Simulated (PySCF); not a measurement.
Deprotonation sites of `CC/C=C(\F)CC` (C6H11F)

System: `CC/C=C(\F)CC` (C6H11F). Coordinates in Å; atoms count from 1 in this order:
```
C    -2.7390    0.5538   -0.2407
C    -1.8878   -0.3809    0.6174
C    -0.5677   -0.6471   -0.0342
C     0.6162   -0.4136    0.5075
F     0.6932    0.0963    1.7670
C     1.9631   -0.6304   -0.1031
C     2.6414    0.7041   -0.4192
H    -3.7014    0.7304    0.2332
H    -2.9117    0.1190   -1.2232
H    -2.2358    1.5094   -0.3703
H    -2.4191   -1.3284    0.7488
H    -1.7305    0.0596    1.6027
H    -0.5970   -1.0494   -1.0354
H     1.8521   -1.2221   -1.0114
H     2.5806   -1.1880    0.6054
H     2.0636    1.2577   -1.1558
H     2.7223    1.3072    0.4820
H     3.6398    0.5351   -0.8141
```

Energies: ωB97X-D3(BJ)/ma-def2-SVP (PySCF, density fitting, integration grid level 2) on GFN2-xTB structures. Thermal corrections: GFN2-xTB frequencies, unscaled, ideal gas at 298.15 K and 1 bar, quasi-RRHO entropy.

| site | product | ΔH(acid) / kJ/mol | ΔG(acid) / kJ/mol | gas share | above best in benzonitrile / kJ/mol |
| --- | --- | --- | --- | --- | --- |
| C6 (allylic carbon) | `C[CH-]C(F)=CCC` | 1616 | 1581 | > 99.9 % | 0.0 |
| C2 (allylic carbon) | `C[CH-]C=C(F)CC` | 1652 | 1618 | < 0.1 % | 27.2 |
| C7 (methyl carbon) | `[CH2-]CC(F)=CCC` | 1732 | 1701 | < 0.1 % | 82.5 |
| C1 (methyl carbon) | `[CH2-]CC=C(F)CC` | 1746 | 1714 | < 0.1 % | 94.6 |

ΔH and ΔG refer to AH → A⁻ + H⁺ in the gas phase. Shares are Boltzmann weights among the listed products; an error of 10 kJ/mol changes a ratio about 56-fold. Sites whose products fell apart, merged with another or lost in a GFN2-xTB screen aren't listed. Values in solvent are IEF-PCM free energies relative to the most favourable product.

Among these, C6 (allylic carbon) wins by 37 kJ/mol in gas-phase free energy over C2.

In benzonitrile the product from C6 is solvated 206 kJ/mol more strongly than the parent (electrostatics only).

Note: ma-def2-SVP is a small basis, whose errors can reach tens of kJ/mol; the order of C7 and C1 is undecided: the gaps lie inside the method's error (some 20 kJ/mol, one structure a species); C3 is not listed: the run failed or kept an imaginary mode, or the ion rearranged or equalled another.

Run with `OMP_NUM_THREADS=1 python redox_run.py task.json out` on 1 thread of Intel Xeon @ 2.70GHz, a shared host. Structures, frequencies and single points: 4.4 min of wall time.
